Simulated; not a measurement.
Consider the substitution at a C–C bond: `FC(F)C(F)C(F)(F)F` + ethanol → `CCOC(F)(F)F` + `FCC(F)F`.

Gas-phase electronic energies from the program, PBE0-D4/def2-TZVP geometries. CBS: MP2 limit from def2 TZ/QZ plus the TZ coupled-cluster correction, frozen cores. Functionals use def2-TZVPP. HSE06 is defined as in plane-wave codes. One conformer a species, not always the lowest.

`FC(F)C(F)C(F)(F)F`:

Z-matrix (Å, degrees):
```
C
F 1 1.345
C 1 1.522 2 110.8
F 1 1.351 2 108.0 3 -118.5
H 1 1.095 2 109.1 3 123.4
F 3 1.359 1 110.2 2 -52.2
C 3 1.526 1 113.1 2 70.0
H 3 1.095 1 108.0 2 -171.7
F 7 1.331 3 110.2 1 175.6
F 7 1.340 3 109.1 1 57.0
F 7 1.326 3 112.8 1 -63.4
```

`CCO`:

```xyz
9

C    -0.327   -0.287   -0.803
C     0.203   -0.198    0.612
O     0.906    1.002    0.861
H    -0.820   -1.247   -0.974
H     0.486   -0.181   -1.525
H    -1.061    0.501   -0.998
H     0.920   -1.001    0.798
H    -0.618   -0.326    1.332
H     0.311    1.738    0.697
```

`CCOC(F)(F)F`:

```xyz
12

C    -0.615    0.842    1.474
C     0.303    0.140    0.512
O    -0.463   -0.172   -0.662
C     0.192   -0.794   -1.642
F     1.222   -0.076   -2.116
F     0.701   -1.976   -1.259
F    -0.651   -1.012   -2.638
H    -0.067    1.096    2.384
H    -1.456    0.202    1.745
H    -1.005    1.762    1.037
H     0.693   -0.788    0.938
H     1.145    0.777    0.227
```

`FCC(F)F`:

Z-matrix (Å, degrees):
```
C
C 1 1.509
F 1 1.372 2 109.3
H 1 1.093 2 109.4 3 -119.5
H 1 1.093 2 109.5 3 119.8
F 2 1.356 1 108.3 3 173.8
F 2 1.352 1 110.4 3 -68.3
H 2 1.095 1 113.0 3 53.0
```

Q: Is it downhill or uphill in electronic energy at CCSD(T)/CBS, and by how much? (Best estimate.)

A: The calculation gave: Downhill: ΔE = -8.3 kcal/mol.

Q: What do these levels give: HSE06-D4, ωB97X-V, r2SCAN, CCSD(T)/def2-SVP, CCSD(T)/def2-TZVPP, MP2/def2-QZVPP? (An estimate is asked.)

A: the program gave: HSE06-D4 -8.9, ωB97X-V -9.2, r2SCAN -9.2, CCSD(T)/def2-SVP -11.5, CCSD(T)/def2-TZVPP -8.6, MP2/def2-QZVPP -8.3 kcal/mol.

Largest T1 diagnostic among the species: 0.012.

At CCSD(T), def2-SVP lies −3.2 kcal/mol from the extrapolated value and def2-TZVPP −0.4 kcal/mol. From PBE to PBE0 (25 % exact exchange), in def2-TZVPP and without D4, ΔE moves by −0.8 kcal/mol.

Wall times of runs on species here (8 to 12 atoms): HSE06-D4/def2-TZVPP single point, 1.7 s on 2 threads; CCSD(T)/def2-SVP single point (4 runs), 2 to 4.9 s each on 2 threads, plus one NVIDIA H100 GPU for 2 of the runs; PBE0-D4/def2-TZVP relaxation (4 runs), 8.5 to 16 s each on 2 threads, plus one NVIDIA H100 GPU for 2 of the runs; PBE0-D4/def2-TZVP vibrational analysis (4 runs), 59 s to 2.3 min each on 2 threads, plus one NVIDIA H100 GPU for 2 of the runs. The processor was AMD EPYC 7R13 (where recorded). Some hosts and some GPUs were shared with other jobs. The program was a development build.
